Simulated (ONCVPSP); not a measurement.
# Scattering properties, ONCV potential for Cm (Z = 96)

Cm (Z = 96), optimised norm-conserving Vanderbilt (ONCV), made with ONCVPSP 4.0.1 (PBE, scalar-relativistic). Core [Xe] 4f14 5d10 5f7, reference 6s2 6p6 6d1 7s2. Waves: 6s+7s: rc 2.15 bohr, ncon 4, nbas 8, qcut 5.7 1/bohr, 2 projectors; 6p: rc 2.25 bohr, ncon 3, nbas 7, qcut 5.5 1/bohr, 3 projectors, debl 2.7 Ha; 6d: rc 3.05 bohr, ncon 3, nbas 8, qcut 4.2 1/bohr, 3 projectors, debl 1.4 Ha; f scattering state at 0.27 Ha: rc 3.00 bohr, ncon 4, nbas 8, qcut 4.1 1/bohr, 2 projectors, debl 2.9 Ha. Local part: polynomial inside 1.85 bohr (lpopt 4, dvloc0 6 Ha). Core correction: polynomial model core, fcfact 0.6.

The phase is arctan(r·R′/R) of the radial function R(r), unwrapped; energies in Ha, scanned from -4 to 5 Ha. A pole is an energy at which the radial function vanishes at the test radius. The pseudo phase is shifted by a multiple of π to meet the all-electron one at the reference energy, and phase errors are pseudo minus all-electron; the curves can meet again beyond the range given. Levels narrower than the energy grid can be missing from the lists of poles.

**Question.** For each channel, where are the poles, and over which energies does the pseudopotential scatter like the atom?

**Answer.**

| channel | radius (bohr) | reference energy (Ha) | poles, all-electron | poles, pseudo | unbroken range about the reference energy with phases within 0.05 rad | phase error 1 Ha above the reference energy (rad) |
| --- | --- | --- | --- | --- | --- | --- |
| s | 2.18 | -0.17 | -1.80, 4.09 | -1.80, 4.03 | the whole range | -0.001 |
| p | 2.29 | -0.95 | -0.45 | -0.45 | the whole range | -0.000 |
| d | 3.10 | -0.07 | 0.32, 2.99 | 0.32, 2.99 | the whole range | +0.000 |
| f | 3.05 | 0.27 | -0.22, 1.81, 4.96 | 1.38, 3.79 | 0.0 to 0.4 | -0.134 |

Phases in the d channel:

| E (Ha) | all-electron | pseudo |
| --- | --- | --- |
| -3.98 | 1.440 | 1.440 |
| -3.50 | 1.430 | 1.430 |
| -3.02 | 1.417 | 1.417 |
| -2.54 | 1.400 | 1.400 |
| -2.06 | 1.375 | 1.375 |
| -1.58 | 1.338 | 1.338 |
| -1.10 | 1.267 | 1.267 |
| -0.62 | 1.059 | 1.059 |
| -0.14 | -0.773 | -0.773 |
| 0.34 | -1.583 | -1.583 |
| 0.82 | -1.855 | -1.855 |
| 1.30 | -3.134 | -3.134 |
| 1.78 | -4.417 | -4.417 |
| 2.26 | -4.602 | -4.601 |
| 2.74 | -4.681 | -4.681 |
| 3.22 | -4.739 | -4.739 |
| 3.70 | -4.802 | -4.803 |
| 4.18 | -4.921 | -4.922 |
| 4.66 | -5.614 | -5.629 |

Time and hardware: the ONCVPSP run behind this needed 7.3 s (wall time) on one thread (processor not recorded).
